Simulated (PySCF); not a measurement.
**What settings do to a single point of [Ac(CO3)]+**

The sound run of [Ac(CO3)]+ (singlet) uses PySCF 2.14.0, RKS BP86, Ac Stuttgart RSC 1997 with ECP60, O def2-SVP, C def2-SVP; non-relativistic Hamiltonian with scalar-relativistic core potentials where named; density fitting; no spin-orbit coupling, grid (50, 194), threshold 1e-8 Eh and 55 cycles, at the relaxed geometry:

```xyz
5

Ac    0.0000    0.0000   -0.2923
O     1.1242    0.0000    1.5887
O    -1.1242    0.0000    1.5887
C     0.0000    0.0000    2.4245
O     0.0000    0.0000    3.6147
```

There Ac1 has a Mulliken charge of 1.43 e and the dipole about the centre of mass is 10.51 D. Each run below changes one thing and starts from free metal ions and neutral atoms unless it says otherwise; with 55 cycles, smearing, a level shift and second-order steps follow where DIIS fails, and their cycles count. Energy shifts count from the sound run. On f atoms grids over 110 angular points are at least (60, 302).

```tsv
change	outcome	cycles	energy shift (eV)	largest force component (eV/Å)	charge on Ac1 (e)	dipole about the centre of mass (D)
charge changed by +4, spin kept, limit 93 cycles	not converged	93	–	–	–	–
all coordinates × 0.94	converged	11	1.02	9.40	1.33	9.29
```

One further run converged with energy shift (eV) 259.90, largest force component (eV/Å) 1033.45, charge on Ac1 (e) 1.75, dipole about the centre of mass (D) 6.37. Which change was it?
A. O3 put 0.8 Å from Ac1, limit 82 cycles
B. start from a density of up to 30 smeared cycles (not counted)
C. threshold 0.0001

A.

And the other changes listed?


```tsv
change	outcome	cycles	energy shift (eV)	largest force component (eV/Å)	charge on Ac1 (e)	dipole about the centre of mass (D)
threshold 0.0001	converged	9	0.0000	0.00	1.43	10.52
start from a density of up to 30 smeared cycles (not counted)	converged	10	0.0000	0.00	1.43	10.51
```

Unsound on purpose, so not properties of the compound: O3 put 0.8 Å from Ac1, limit 82 cycles.

Forces carry noise of the integration grid, about 0.01 to 0.03 eV/Å.

Run times: 7 timed runs behind this (inputs of 5 atoms; 1 unconverged or failed) lasted 6.8 to 59 s of wall time each (median 9.1 s), on 4 threads of Intel Xeon Platinum 8375C (Ice Lake). The hosts were shared, so the times are rough.
